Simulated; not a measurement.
Reaction (ligand exchange at the Si–C bond): `BC[SiH](C)Cl` + NH₃ → `C[SiH](N)Cl` + `BC`

Gas-phase electronic energies from the program, PBE0-D4/def2-TZVP geometries. CCSD(T)/CBS adds triple-zeta CCSD(T) − MP2 to the extrapolated MP2 energy (def2 sets, frozen cores). This one scheme is used for every species. One conformer a species, not always the lowest.

```
       species  HF/def2-QZVPP energy (Eh)
`BC[SiH](C)Cl`                 -853.66428
           NH₃                  -56.22439
 `C[SiH](N)Cl`                 -844.44106
          `BC`                  -65.47124
```

Q: Work out ΔE.

A: ΔE = (-844.44106) + (-65.47124) − (-853.66428) − (-56.22439) = -0.02363 Eh = -0.64 eV. CCSD(T)/CBS gives -0.43 eV.

Largest T1 diagnostic among the species: 0.010.

In def2-TZVPP, CCSD(T) changes the Hartree–Fock value by +0.21 eV (the triples alone add +0.03 eV) and MP2 changes it by +0.21 eV. The D4 term adds +0.07 eV with B3LYP and +0.04 eV with PBE0; it sums over pairs of atoms, weighted by their polarisabilities, and B3LYP, whose exchange is more repulsive, gets the larger term.

B3LYP here is the variant with VWN-RPA as its local correlation; programs differ in this.

Wall-clock times of runs on species here: PBE0-D4/def2-TZVP vibrational analysis (3 runs), 7.5 to 95 s each. They ran on 2 threads of AMD EPYC 7R13 (where recorded), plus one NVIDIA H100 GPU for one of the runs. Some shared hosts and GPUs; development build.
